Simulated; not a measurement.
PBE against PBE0 for ReN. Each level is taken at its own relaxed geometries (where no basis is named, def2-TZVP with def2 ECPs; DFT functionals carry a dispersion term only where D3 is named).

The structure compared is the lowest at PBE0 among those that both levels reach and that pass the checks made (modes over 15 cm⁻¹, clear bonding, no singlet with degenerate open orbitals and, where defined, T1 under 0.022 for singlets or 0.03 for open shells and <S²> within 0.1 of the pure value). Its geometry at PBE:

```xyz
2

Re     0.0083    -0.0086    -0.8208
N     -0.0083     0.0086     0.8208
```
Charge 0, spin multiplicity 3.

```
quantity                              PBE  B3LYP (VWN5)  PBE0
----------------------------------  -----  ------------  ----
quintet above triplet (kcal/mol)     25.6          28.7     …
septet above triplet (kcal/mol)      86.9          84.4     …
mean N–Re bond of the triplet (Å)   1.642         1.635     …
highest mode of the triplet (cm⁻¹)   1161          1174     …
```

**Question.** Estimate the withheld PBE0 values from the levels shown.

**Answer.** 
- quintet above triplet (kcal/mol), PBE0: 20.7
- septet above triplet (kcal/mol), PBE0: 74.7
- mean N–Re bond of the triplet (Å), PBE0: 1.624
- highest mode of the triplet (cm⁻¹), PBE0: 1196

PBE − PBE0: quintet above triplet (kcal/mol) +4.9; septet above triplet (kcal/mol) +12.2; mean N–Re bond of the triplet (Å) +0.018; highest mode of the triplet (cm⁻¹) -36.

Energy differences are electronic, without zero-point terms. Open shells are unrestricted. Multiplicity 1 is left out (<S²> = 1.001 at PBE0). The multiplicity alone is fixed; the levels may sit in different spatial states. CCSD(T) was run as well, but none of its ends passes the checks.

PBE0 is itself an approximate functional, so these are differences between two approximations. Differences are taken before rounding.
Like structures have the same bonds, angles within 12° and torsions within 30°; open shells and d-metal species must also agree within 0.045 Å and 12 % in the top mode, and such a diatomic may not be both longer by over 0.015 Å and stiffer by over 3 % at one level, to screen out the grossest mismatches of electronic state.
Spin–orbit coupling is left out, which matters for heavy atoms.
Bonds are judged by distance (1.2 times the sum of covalent radii, 1.32 for bridging hydrogen, 1.5 where pieces are held stiffly; atoms across a flat four-ring of two O, N, S or halogen bridges, and doubly bridged s-block atoms, are not joined).
